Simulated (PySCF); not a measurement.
Species: C4H14AlNSi2.
Numbering: `[SiH3:1][N:2]([SiH3:3])[C@@H:4]1[CH2:5][CH2:6][AlH:7][CH2:8]1` (hydrogens: H9, H10, H11 on Si1; H12, H13, H14 on Si3; H15 on C4; H16, H17 on C5; H18, H19 on C6; H20 on Al7; H21, H22 on C8)

The closed-shell ground state was solved at several levels (PySCF, density fitting, gas phase, non-relativistic). Geometry: PBE0-D3(BJ)/def2-SVP, one conformer, isolated molecule.

```
         level  basis functions  total energy (Eh)  HOMO (eV)  LUMO (eV)  gap (eV)  dipole (D)
PBE0/def2-SVPD              284         -1036.0097      -6.66      -1.19      5.47        1.32
 PBE0/pcSseg-1              227         -1036.3474      -6.67      -1.24      5.43        1.33
```

Q: Estimate the row for HF/pcSseg-1, a basis of 227 functions; the other rows only guide the guess.

A: Total energy -1033.7780 Eh, HOMO -9.64 eV, LUMO 1.43 eV, gap 11.07 eV, dipole 1.54 D.

Q: Over all these levels, which gives the widest orbital gap and which the narrowest?

A: HF/pcSseg-1 (Hartree–Fock, all exact exchange) has the widest, 11.07 eV, and PBE0/pcSseg-1 (global hybrid, 25 % exact exchange) the narrowest, 5.43 eV. The two share the basis. From the narrowest to the widest the HOMO moves by -2.97 eV and the LUMO by +2.67 eV. The HOMO need not be the same orbital at Hartree–Fock and at DFT levels.

Q: How far do the dipole and the HOMO energy spread over the levels?

A: The dipole runs from 1.32 to 1.54 D (mean 1.39 D) and the HOMO from -9.64 to -6.66 eV.

Wall times with 22 atoms in the input: HF/pcSseg-1 NMR shielding, 50 s; PBE0/pcSseg-1 NMR shielding, 2 min; TDDFT PBE0/def2-SVPD, 8.7 min. They ran on one thread of Arm Neoverse N1. The times give a sense of scale, and aren't a controlled comparison. The hosts were shared with other jobs, which can slow a run.
